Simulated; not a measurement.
CH$_{6}$FNSi$_{2}$ at its PBE0-D4/def2-TZVP geometry, where that method's forces vanish. The species carries charge 0 and has multiplicity 1. The bonds changed during the relaxation, so this is another structure than the one it started from.

```xyz
11

C     1.1611   -1.0050    0.8811
Si   -0.1693    0.2929    0.7556
N    -0.8304    0.4011   -0.8563
Si   -0.7402    1.7616   -1.8954
F    -1.5378    1.1626   -3.1767
H     1.9855   -0.7842    0.1993
H     1.5591   -1.0479    1.8984
H     0.7698   -1.9951    0.6335
H    -1.2553   -0.0156    1.7253
H    -1.3179   -0.4152   -1.2120
H     0.3754    1.6448    1.0472
```

What forces (eV/Å) does r2SCAN-D4/def2-TZVPP give on these atoms in the Gaussian-basis code of the program? (An estimate is asked.)

The calculation gave: 
```
C1  -0.009  0.009  0.003
Si2  0.020  0.014  0.088
N3   0.009 -0.011  0.042
Si4  0.022  0.087 -0.028
F5  -0.033 -0.015 -0.061
H6  -0.010 -0.017  0.018
H7   0.000 -0.011 -0.027
H8   0.021  0.013  0.006
H9   0.017  0.006 -0.017
H10 -0.024 -0.043 -0.020
H11 -0.014 -0.032 -0.003
```

Wall times of runs on this molecule (11 atoms): PBE0-D4/def2-TZVPP single point, 2.6 s; r2SCAN-D4/def2-TZVPP single point, 5.5 s; PBE0-D4/def2-TZVP relaxation, 20 s. They ran on 4 threads of Arm Neoverse V2. The hosts were shared, and the program was a development build.
